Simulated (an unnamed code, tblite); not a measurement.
Removing an electron: AlCl2(NCS) (AlCSNCl2). Charge 0, multiplicity 1. Geometry: PBE-D4/def2-SVP. The unnamed code, gas phase; energy differences of separate SCF runs; the oxidised species was run as a doublet alone.

```xyz
6

Al    0.6761   -0.5184    0.8602
Cl    2.7313   -0.7450    0.5589
Cl   -0.2272   -1.1749    2.6263
N    -0.3144    0.2409   -0.3994
C    -0.9918    0.7604   -1.2616
S    -1.8740    1.4371   -2.3844
```

The xTB rows come from tblite.

(1) Estimate orbital energies and vertical ionisation energies at: GFN1-xTB; GFN2-xTB; PBE-D4/def2-TZVP; BLYP-D4/def2-TZVP; PBE0-D4/def2-TZVP.

Results:

(1) 
| level | −HOMO (eV) | vertical IE (eV) | −LUMO (eV) | HOMO–LUMO gap (eV) |
| --- | --- | --- | --- | --- |
| GFN1-xTB | 11.07 | 14.48 | 8.11 | 2.96 |
| GFN2-xTB | 11.21 | 13.96 | 7.90 | 3.31 |
| PBE-D4/def2-TZVP | 6.65 | 9.56 | 2.60 | 4.05 |
| BLYP-D4/def2-TZVP | 6.46 | 9.38 | 2.46 | 4.00 |
| PBE0-D4/def2-TZVP | 7.79 | 9.84 | 1.85 | 5.95 |

 Raw xTB energy differences between charge states are shifted by several eV; the methods need an empirical correction for them.

The unnamed code was a development build.
